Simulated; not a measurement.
Consider the cleavage of the B–Ge bond: `O[BH][GeH3]` + `CC(=N)S` → `CC(=N)SBO` + GeH₄.

Calculated with an electronic-structure code (gas phase, PBE0-D4/def2-TZVP geometries, no zero-point term in ΔE). CCSD(T)/CBS is the MP2 limit (def2-TZVPP, def2-QZVPP) plus CCSD(T) − MP2 in def2-TZVPP, frozen cores. For Ge outer-core shells are correlated without core-valence functions, which leaves a few kJ/mol of doubt a bond. Scalar relativity is left out up to krypton. One conformer a species, not always the lowest.

| species | HF/CBS(def2) energy (Eh) |
| --- | --- |
| `O[BH][GeH3]` | -2177.94935 |
| `CC(=N)S` | -530.69830 |
| `CC(=N)SBO` | -630.95055 |
| GeH₄ | -2077.72769 |

Task: Work out ΔE.

Result: ΔE = (-630.95055) + (-2077.72769) − (-2177.94935) − (-530.69830) = -0.03059 Eh = -80.3 kJ/mol. CCSD(T)/CBS gives -78.7 kJ/mol.

Largest T1 diagnostic among the species: 0.014.

The D4 term adds −4.1 kJ/mol with B3LYP and −2.4 kJ/mol with PBE0; it sums over pairs of atoms, weighted by their polarisabilities, and B3LYP, whose exchange is more repulsive, gets the larger term.

B3LYP here is the variant with VWN-RPA as its local correlation; programs differ in this.

Wall times of runs on species here (5 to 12 atoms): PBE0-D4/def2-TZVPP single point (4 runs), 0.7 to 3.8 s each on 2 to 4 threads; PBE0-D4/def2-TZVP vibrational analysis (3 runs), 17 to 53 s each on 2 threads. They ran on various AMD EPYC, Arm Neoverse and Intel Xeon processors (where recorded). Some hosts were shared with other jobs. The program was a development build.
